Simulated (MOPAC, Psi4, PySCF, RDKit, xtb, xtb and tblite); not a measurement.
Two geometries of C₉H₁₆SSi, SMILES [SiH2](CC(C)(C)C)c1cccs1, relaxed at GFN2-xTB with one dihedral held; other torsions can differ between them too.

Structure A

```
27

C     -0.2288     2.2765     1.0665
C     -0.2775     1.8072    -0.3871
C     -1.4689     2.4740    -1.0858
C      1.0061     2.2221    -1.1069
C     -0.4584     0.2835    -0.4600
Si     0.6489    -0.8445     0.6082
C      2.4879    -0.4750     0.5045
C      3.4114    -0.9970    -0.3527
C      4.7200    -0.5064    -0.1563
C      4.7861     0.3931     0.8578
S      3.2522     0.6507     1.5852
H     -1.1017     1.9219     1.6104
H      0.6632     1.9026     1.5636
H     -0.2136     3.3636     1.1137
H     -1.3487     3.5554    -1.0980
H     -1.5533     2.1291    -2.1144
H     -2.3978     2.2403    -0.5693
H      0.9690     1.9303    -2.1547
H      1.8752     1.7543    -0.6544
H      1.1361     3.3013    -1.0581
H     -1.4880     0.0476    -0.1793
H     -0.3585    -0.0205    -1.5049
H      0.2660    -0.7670     2.0228
H      0.4838    -2.2217     0.1213
H      3.1555    -1.7193    -1.1077
H      5.5699    -0.8097    -0.7419
H      5.6403     0.9243     1.2285
```

Structure B

```
27

C     -2.4166    -1.2694    -0.4552
C     -1.9341     0.1678    -0.2633
C     -2.5532     1.0492    -1.3553
C     -2.3913     0.6807     1.1019
C     -0.4073     0.2436    -0.3837
Si     0.6248    -0.8087     0.8178
C      2.4256    -0.4147     0.4679
C      3.0388    -0.0590    -0.6970
C      4.4312     0.1357    -0.5765
C      4.8720    -0.0747     0.6898
S      3.5915    -0.5135     1.7481
H     -2.0441    -1.6767    -1.3925
H     -2.0694    -1.9026     0.3568
H     -3.5041    -1.3048    -0.4752
H     -3.6396     1.0276    -1.2964
H     -2.2271     2.0816    -1.2462
H     -2.2595     0.7003    -2.3433
H     -2.0159     1.6862     1.2788
H     -2.0305     0.0338     1.8966
H     -3.4781     0.7083     1.1513
H     -0.1352    -0.0429    -1.4029
H     -0.1065     1.2890    -0.2750
H      0.3749    -0.4813     2.2262
H      0.4313    -2.2523     0.6142
H      2.5043     0.0632    -1.6227
H      5.0716     0.4196    -1.3931
H      5.8706     0.0020     1.0722
```

**Question.** Which is lower in energy at the level PBE0-D3(BJ)/def2-SVP // GFN2-xTB run with Psi4, and by how much?

**Answer.** A is lower, by 5.48 kJ/mol (dihedral C5–Si6–C7–S11: 90° in A, 150° in B).

E(B) − E(A) in kJ/mol at the other levels, on the same two geometries: GFN2-xTB (xtb and tblite) -0.14; MMFF94 // GFN2-xTB (RDKit) -19.91; PBE0/def2-SVP // GFN2-xTB (Psi4) 0.19; PBE/def2-SVP // GFN2-xTB (Psi4) 0.18; PBE-D3(BJ)/def2-SVP // GFN2-xTB (Psi4) 5.40; UFF // GFN2-xTB (RDKit) -5.00; PM3, restricted, heats of formation // GFN2-xTB (MOPAC) -7.85; PM6, restricted, heats of formation // GFN2-xTB (MOPAC) -1.39; GFN1-xTB // GFN2-xTB (xtb) 3.13; restricted B3LYP/6-31G*, spherical d, density fitting // GFN2-xTB (PySCF) -4.12; restricted Hartree-Fock/3-21G, density fitting // GFN2-xTB (PySCF) -1.16; restricted MP2 (frozen core)/3-21G // GFN2-xTB (PySCF) 5.36.
